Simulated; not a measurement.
The numbers below are computed, except where a source is named.
The mean radii <r> (bohr) of the occupied orbitals of an atom or ion are listed with their occupations. Code: a radial shooting solver on a logarithmic mesh with Libxc functionals. Model: scalar-relativistic Kohn-Sham, TASK exchange with Perdew-Wang LDA correlation, spin-polarised, spherical densities, finite nucleus; meta-GGA in the generalised Kohn-Sham scheme; Fermi nuclear charge, rms radius of each element as measured or else 0.836 A^(1/3) + 0.57 fm.

| orbital | occ. | <r> |
|---|---|---|
| 1s up | 1 | 0.009132 |
| 1s down | 1 | 0.009132 |
| 2s up | 1 | 0.03842 |
| 2s down | 1 | 0.03842 |
| 2p up | 3 | 0.03967 |
| 2p down | 3 | 0.03967 |
| 3s up | 1 | 0.1009 |
| 3s down | 1 | 0.1009 |
| 3p up | 3 | 0.1119 |
| 3p down | 3 | 0.1119 |
| 3d up | 5 | 0.1037 |
| 3d down | 5 | 0.1037 |
| 4s up | 1 | 0.2151 |
| 4s down | 1 | 0.2151 |
| 4p up | 3 | 0.2447 |
| 4p down | 3 | 0.2447 |
| 4d up | 5 | 0.2531 |
| 4d down | 5 | 0.2531 |
| 4f up | 7 | 0.2393 |
| 4f down | 7 | 0.2393 |
| 5s up | 1 | 0.4225 |
| 5s down | 1 | 0.4225 |
| 5p up | 3 | 0.4937 |
| 5p down | 3 | 0.4937 |
| 5d up | 5 | 0.5539 |
| 5d down | 5 | 0.5538 |
| 6s up | 1 | 0.8435 |
| 6s down | 1 | 0.8438 |
| 5f up | 7 | 0.6405 |
| 5f down | 7 | 0.6404 |
| 6p up | 3 | 1.054 |
| 6p down | 3 | 1.054 |
| 6d up | 5 | 1.413 |
| 6d down | 5 | 1.385 |
| 7s up | 1 | 1.968 |
| 7s down | 1 | 1.874 |
| 7p up | 3 | 2.764 |
| 6f up | 1 | 21.19 |

Name the element and its charge. Open shells, if any, are filled with parallel spins first.

Answer. Z = 116, livermorium, charge 0: Lv in [Rn] 5f14 6d10 7s2 7p3 6f1. The 1s radius gives Z: for a bare nucleus <r> = (2 gamma + 1)/(2Z) with gamma = sqrt(1 - (Z/c)^2), 0.0089 bohr for Z = 116, and screening makes it slightly larger (0.009132 here). The occupations add up to 116, and the charge is Z minus that.

Time and hardware: the run behind this took 1.2 s on one thread (processor not recorded).
